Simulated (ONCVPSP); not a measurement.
**Scattering properties, ONCV potential for Po (Z = 84)**

ONCVPSP 4.0.1 input, shortened (lines: element, Z, core and valence counts, functional; n l f; lmax; l rc ep ncon nbas qcut; lloc lpopt rc5 dvloc0; l nproj debl; icmod fcfact rcfact), PBE, scalar-relativistic:

```
  Po 84.00   12    3        4      upf
    1    0    2.00
    2    0    2.00
    2    1    6.00
    3    0    2.00
    3    1    6.00
    3    2   10.00
    4    0    2.00
    4    1    6.00
    4    2   10.00
    4    3   14.00
    5    0    2.00
    5    1    6.00
    5    2   10.00
    6    0    2.00
    6    1    4.00
    2
    0    1.85    0.00    3    8    3.30
    1    2.55    0.00    5    8    2.60
    2    1.40    0.00    3    8   13.00
    4    2    1.05    2.00
    0    1    3.30
    1    2    0.25
    2    3    2.10
    1    0.45    0.00
```

The phase is arctan(r·R′/R) of the radial function R(r), unwrapped; energies in Ha, scanned from -3 to 5 Ha. A pole is an energy at which the radial function vanishes at the test radius. The pseudo phase is shifted by a multiple of π to meet the all-electron one at the reference energy, and phase errors are pseudo minus all-electron; the curves can meet again beyond the range given. Levels narrower than the energy grid can be missing from the lists of poles.

For each channel, where are the poles, and over which energies does the pseudopotential scatter like the atom?

```tsv
channel	radius (bohr)	reference energy (Ha)	poles, all-electron	poles, pseudo	unbroken range about the reference energy with phases within 0.05 rad	phase error 1 Ha above the reference energy (rad)
s	1.88	-0.62	1.85	1.50	below 1.8	-0.008
p	2.58	-0.21	0.79	0.78, 0.99	below 1.0	-0.002
d	1.42	-1.22	0.50	0.50	the whole range	+0.000
```

Note: ghosts flagged at negative energy: s at -105.5 eV; GHOST(+) flagged for p at 26.5 eV. A true bound ghost makes a file unfit for plane-wave use.

Phases in the d channel:

```tsv
E (Ha)	all-electron	pseudo
-2.98	0.662	0.662
-2.76	0.482	0.482
-2.54	0.237	0.237
-2.32	-0.070	-0.070
-2.10	-0.400	-0.400
-1.88	-0.689	-0.689
-1.66	-0.911	-0.911
-1.44	-1.073	-1.073
-1.22	-1.192	-1.192
-1.00	-1.281	-1.281
-0.78	-1.349	-1.349
-0.56	-1.404	-1.404
-0.34	-1.449	-1.449
-0.12	-1.487	-1.487
0.10	-1.520	-1.520
0.32	-1.549	-1.549
0.54	-1.575	-1.575
0.76	-1.599	-1.599
0.98	-1.621	-1.621
1.20	-1.643	-1.643
1.42	-1.663	-1.663
1.64	-1.683	-1.683
1.86	-1.704	-1.704
2.08	-1.725	-1.725
2.30	-1.746	-1.746
2.52	-1.769	-1.769
2.74	-1.794	-1.794
2.96	-1.820	-1.820
3.18	-1.850	-1.850
3.40	-1.883	-1.883
3.62	-1.921	-1.921
3.84	-1.966	-1.966
4.06	-2.020	-2.020
4.28	-2.085	-2.085
4.50	-2.167	-2.167
4.72	-2.271	-2.271
4.94	-2.406	-2.406
```

The phases are scanned on a grid, which can step over a narrow ghost, so a range of agreement may be shorter than given.

Timing: the ONCVPSP run behind this took 5.9 s of wall time on one thread (processor not recorded).
